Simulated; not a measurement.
Reactions of B₂F₄ (`FB(F)B(F)F`).

Isolated molecules relaxed with PBE0-D4/def2-TZVP; ΔE leaves out vibrations. CCSD(T)/CBS is the MP2 limit (def2-TZVPP, def2-QZVPP) plus CCSD(T) − MP2 in def2-TZVPP, frozen cores. This one scheme is used for every species. DFT in def2-TZVPP. For Se outer-core shells are correlated without core-valence functions, which leaves a few kJ/mol of doubt a bond. Scalar relativity is left out up to krypton. Each species was taken in one conformer, which may not be the lowest.

```tsv
reaction	CCSD(T)/CBS(def2) (kJ/mol)
`FB(F)B(F)F` + `C=N` → `C=NB(F)F` + `FBF`	-94
`FB(F)B(F)F` + CH₃SH → `CSB(F)F` + `FBF`	-97
`FB(F)B(F)F` + `CC(=O)O` → `CC(=O)OB(F)F` + `FBF`	-120
`FB(F)B(F)F` + `C1CO1` → `FB(F)C1CO1` + `FBF`	?
`FB(F)B(F)F` + `C=CC[SiH3]` → `C=CB(F)F` + `FB(F)C[SiH3]`	-109
`FB(F)B(F)F` + NH₃ → `NB(F)F` + `FBF`	-144
`FB(F)B(F)F` + `C[SeH]` → `C[Se]B(F)F` + `FBF`	-91
`FB(F)B(F)F` + `N[SiH3]` → `FB(F)N[SiH3]` + `FBF`	-147
`FB(F)B(F)F` + `O=CC1CO1` → `FB(F)C1CO1` + `O=CB(F)F`	?
`FB(F)B(F)F` + CH₃OH → `COB(F)F` + `FBF`	?
```

Task: Fill in the missing values. (Estimate.)

Result: the program gave: `FB(F)B(F)F` + `C1CO1` → `FB(F)C1CO1` + `FBF`: -40.8 kJ/mol; `FB(F)B(F)F` + `O=CC1CO1` → `FB(F)C1CO1` + `O=CB(F)F`: -16.6 kJ/mol; `FB(F)B(F)F` + CH₃OH → `COB(F)F` + `FBF`: -164.9 kJ/mol.

Largest T1 diagnostic: 0.015, for `CC(=O)O`.

Wall-clock times of runs on species here (4 to 12 atoms): PBE0-D4/def2-TZVPP single point (23 runs), 0.35 to 3.8 s each on 2 to 4 threads; PBE0-D4/def2-TZVP vibrational analysis (21 runs), 7.5 s to 3.1 min each on 2 to 4 threads, plus one NVIDIA H100 GPU for one of the runs. They ran on various AMD EPYC, Arm Neoverse and Intel Xeon processors (where recorded). Some hosts and some GPUs were shared with other jobs. The program was a development build.
